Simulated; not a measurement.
Consider the substitution at a C–Si bond: `C=N[SiH](C)Cl` + `N[Si](O)(F)F` → `CO[Si](N)(F)F` + `C=N[SiH2]Cl`.

Program: an electronic-structure code. Geometries: PBE0-D4/def2-TZVP. ΔE: electronic, gas phase. CBS: MP2 limit from def2 TZ/QZ plus the TZ coupled-cluster correction, frozen cores. DFT in def2-TZVPP. Each species was taken in one conformer, which may not be the lowest.

(1) Is it downhill or uphill in electronic energy at CCSD(T)/CBS, and by how much? (Estimate.)

(2) What do these levels give: r2SCAN-D4, PBE0-D4, ωB97X-V, PBE, PBE0, CCSD(T)/def2-TZVPP? (An estimate is asked.)

Largest T1 diagnostic among the species: 0.012.

Results:

(1) The program gave: Uphill: ΔE = +111.1 kJ/mol.

(2) Computed: r2SCAN-D4 111.3, PBE0-D4 109.6, ωB97X-V 102.8, PBE 106.6, PBE0 108.4, CCSD(T)/def2-TZVPP 108.1 kJ/mol.

In def2-TZVPP, CCSD(T) changes the Hartree–Fock value by +16.9 kJ/mol (the triples alone add +1.7 kJ/mol) and MP2 changes it by +24.8 kJ/mol.

Wall times of runs on species here: PBE0-D4/def2-TZVP vibrational analysis (3 runs), 1.7 to 2.9 min each. They ran on 2 to 4 threads of Arm Neoverse V1 (where recorded). Some shared hosts; development build.
